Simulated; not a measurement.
Input (RI-MP2/def2-QZVPPD):
A basis named .json is the Basis Set Exchange file of that set.

Input:
```yaml
crystal:
  periodic: [false, false, false]
  atoms:
    - {symbol: Pb, position_ang: [-0.00000000, 0.00000000, -0.00000000]}
    - {symbol: H, position_ang: [1.02232937, 1.02969445, 0.99620867]}
    - {symbol: H, position_ang: [1.00998283, -1.02860803, -1.00983163]}
    - {symbol: H, position_ang: [-1.02359071, 1.00249564, -1.02231319]}
    - {symbol: H, position_ang: [-1.00872149, -1.00358207, 1.03593616]}
basis:
  gaussian:
    orbitals: def2-QZVPPD.json
    fitting: {mean_field: def2-universal-jkfit, correlation: def2-QZVPPD-RIFIT.json}
magnetization: {spin_polarized: false}
correlation: {method: mp2, electrons: outside_noble_gas}
```

Output:

```
Functional definition: HF
integrals: 0.16 GiB planned
323 factors; integrals over basis functions are off by at most 2.7e0 eV
mean field: 0.41 GiB planned
mean field evaluation 1: about -5280.6497 eV, gradient 9.9e0 eV
mean field evaluation 2: about -5281.0852 eV, gradient 3.5e0 eV
mean field evaluation 4: about -5281.1317 eV, gradient 1.2e-1 eV
mean field -5281.13178383 eV, -194.0780133762 hartree, gradient 1.6e-6 eV, S^2 0.000000; 0 other end points of the search recorded, 0 dependent functions left out
9 core orbitals not correlated
541 factors; their error is unknown
reference -5281.13178383 eV, -194.0780133762 hartree; 4, 4 occupied and 207, 207 virtual orbitals, 541 factors
second order -3.62841722 eV of doubles, -0.00000000 eV of singles
Total energy: -5284.76020105 eV, -194.2113552495 hartree
```
